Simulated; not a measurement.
Species: Md. Configuration: [Rn] 5f13 7s2.

Method: Dirac Kohn-Sham, BLYP, spin-unpolarised, spherical densities, finite nucleus; open shells fill j = l - 1/2 first; Fermi nuclear charge, rms radius 5.89 fm (estimated from 0.836 A^(1/3) + 0.57 fm); computed with a radial shooting solver on a logarithmic mesh with Libxc functionals.

Energy parts (hartree):
part                       energy
total                 -35812.6434
kinetic                46427.3218
electron-nucleus      -94851.5448
Hartree                13185.0550
exchange-correlation    -573.4754

Orbitals (lengths in bohr, moments of r in powers of bohr; r(90%) holds 90 % of the orbital's charge):
orbital  occ.  eigenvalue (hartree)  r(90%)      <r^2>   <1/r>      <r>
1s1/2       2             -5357.114  0.0221  0.0001990   146.4  0.01181
2s1/2       2             -1037.877  0.0777   0.002882   37.90  0.04866
2p1/2       2             -1005.833  0.0665   0.001934   37.99  0.03877
2p3/2       4             -779.4692  0.0819   0.003088   25.42  0.05030
3s1/2       2             -269.4312   0.189    0.01874   13.61   0.1274
3p1/2       2             -254.3670   0.181    0.01663   13.55   0.1188
3p3/2       4             -200.9518   0.209    0.02264   10.21   0.1394
3d3/2       4             -177.2221   0.186    0.01678   10.11   0.1195
3d5/2       6             -167.0395   0.194    0.01835   9.510   0.1254
4s1/2       2             -72.10666   0.393    0.08530   5.839   0.2746
4p1/2       2             -65.03977   0.393    0.08393   5.737   0.2712
4p3/2       4             -50.47486   0.448     0.1094   4.593   0.3103
4d3/2       4             -39.31961   0.449     0.1062   4.421   0.3037
4d5/2       6             -36.74912   0.464     0.1139   4.209   0.3148
4f5/2       6             -22.04629   0.456     0.1025   3.973   0.2971
4f7/2       8             -21.32797   0.463     0.1060   3.894   0.3024
5s1/2       2             -16.56848   0.785     0.3468   2.657   0.5567
5p1/2       2             -13.62134   0.813     0.3683   2.547   0.5724
5p3/2       4              -9.81294   0.930     0.4812   2.106   0.6546
5d3/2       4              -5.49996    1.04     0.5794   1.886   0.7140
5d5/2       6              -4.93909    1.08     0.6259   1.799   0.7421
6s1/2       2              -2.24461    1.76      1.702   1.097    1.233
6p1/2       2              -1.36801    2.00      2.140  0.9701    1.376
6p3/2       4              -0.79903    2.46      3.203  0.7694    1.679
5f5/2       6              -0.22715    1.73      1.439   1.264    1.072
5f7/2       7              -0.14866    1.83      1.608   1.216    1.123
7s1/2       2              -0.14781    5.68      16.54  0.3299    3.802

The highest occupied level is 7s1/2 at -4.022 eV. The density falls to 0.001 e/bohr^3 at r = 4.98 bohr.

The calculation behind this took 0.29 s of wall time on one thread (processor not recorded).
